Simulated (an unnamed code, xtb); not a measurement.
**Isomers of CH3B2FO in order of energy**

3 gas-phase structures of CH3B2FO, found in a search over its isomers (lower ones may exist). Each was relaxed with GFN2-xTB; where two conformers were screened, the lower at r2SCAN-D4/def2-SVP//GFN2-xTB is listed:

A. a singlet given by its coordinates
B. `O=BCBF`, a singlet
C. `CB(F)B=O`, a singlet

A (Å):

```tsv
atom	x (Å)	y (Å)	z (Å)
C	-0.4628	0.8399	0.5267
B	-1.0910	0.5552	-0.8965
B	-0.3372	-0.7347	0.2823
F	-2.0353	1.0658	-1.6596
O	-0.5720	-0.7185	-1.0764
H	0.5026	1.3331	0.4748
H	-1.0224	1.2836	1.3434
H	-0.2297	-1.7113	0.9049
```

Close contacts (Å): C1–B2 1.58, C1–B3 1.60, B2–B3 1.90, B2–F4 1.32, B2–O5 1.39, B3–O5 1.38, C1–H6 1.09, C1–H7 1.08, B3–H8 1.16.

Q: Estimate their order in r2SCAN-D4/def2-SVP//GFN2-xTB energy at these geometries, lowest first.

A: Calculated order at r2SCAN-D4/def2-SVP//GFN2-xTB: A (0.000), B (0.365), C (0.637) eV.

Energies above the lowest of each column, in eV; the last columns are at r2SCAN-D4/def2-SVP geometries:

```csv
structure,GFN2-xTB,HF/STO-3G,r2SCAN-D4/def2-SVP//GFN2-xTB,r2SCAN-D4/def2-SVP,CCSD(T)/def2-SVP + ΔMP2/def2-TZVPP
A,0.550,0.000,0.000,0.000,0.000
B,0.000,0.547,0.365,0.383,0.296
C,0.483,0.748,0.637,0.638,0.513
```

CCSD(T)/def2-SVP + ΔMP2/def2-TZVPP puts A lowest; GFN2-xTB picks B. Flexible structures stand in one conformer each, not always the lowest. ΔMP2 is the change of the MP2 energy from the smaller to the larger basis.

Programs: unnamed code, xtb 6.7.1.

Wall times with 8 atoms in the input: unnamed code (18 runs), 0.12 to 89 s each. They ran on one thread of Arm Neoverse V2. The times give a sense of scale. The hosts were shared, and the unnamed code was a development build.
